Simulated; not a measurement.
The numbers below are computed, except where a source is named.
Gd, configuration [Xe] 4f7.25 5d1 6s1.75 (fractional occupations, a model configuration).

Level of theory: scalar-relativistic Kohn-Sham, TASK exchange with Perdew-Wang LDA correlation, spin-polarised, spherical densities, finite nucleus; open shells are filled with parallel spins first (spin-orbit coupling, left out, can overturn this in heavy ions); meta-GGA in the generalised Kohn-Sham scheme; Fermi nuclear charge, rms radius 5.1569 fm (a radial shooting solver on a logarithmic mesh with Libxc functionals).

Energy parts (eV):
| part | energy |
|---|---|
| total | -306672.86 |
| kinetic | 329228.86 |
| electron-nucleus | -748270.07 |
| Hartree | 119100.67 |
| exchange-correlation | -6732.32 |

Orbitals (lengths in bohr, moments of r in powers of bohr):
| orbital | occ. | eigenvalue (eV) | <r^4> |
|---|---|---|---|
| 1s up | 1 | -50171.62 | 1.145e-06 |
| 1s down | 1 | -50171.61 | 1.145e-06 |
| 2s up | 1 | -8309.960 | 0.0001824 |
| 2s down | 1 | -8309.896 | 0.0001823 |
| 2p up | 3 | -7393.795 | 0.0001363 |
| 2p down | 3 | -7393.743 | 0.0001362 |
| 3s up | 1 | -1850.356 | 0.007075 |
| 3s down | 1 | -1846.638 | 0.007038 |
| 3p up | 3 | -1565.470 | 0.007422 |
| 3p down | 3 | -1561.723 | 0.007375 |
| 3d up | 5 | -1187.840 | 0.005938 |
| 3d down | 5 | -1184.912 | 0.005881 |
| 4s up | 1 | -378.2892 | 0.1759 |
| 4s down | 1 | -370.1649 | 0.1764 |
| 4p up | 3 | -283.7982 | 0.2308 |
| 4p down | 3 | -275.6195 | 0.2317 |
| 4d up | 5 | -152.2844 | 0.3657 |
| 4d down | 5 | -143.8525 | 0.3722 |
| 4f up | 7 | -9.3442 | 2.726 |
| 4f down | 0.25 | -1.2473 | 6.034 |
| 5s up | 1 | -53.4261 | 6.054 |
| 5s down | 1 | -48.4582 | 6.633 |
| 5p up | 3 | -29.6529 | 12.16 |
| 5p down | 3 | -25.6770 | 13.15 |
| 5d up | 1 | -2.4439 | 200.0 |
| 6s up | 1 | -4.8349 | 488.5 |
| 6s down | 0.75 | -3.1131 | 1093 |

The highest occupied level is 4f down at -1.247 eV. The electron density at the nucleus is 6.601e+05 e/bohr^3 (large components only). Summed over all electrons, <r^2> = 84.34 bohr^2, which gives a Langevin (diamagnetic) susceptibility term of -66.8 x 10^-6 cm^3/mol.

The calculation behind this took 0.48 s of wall time on one thread (processor not recorded).
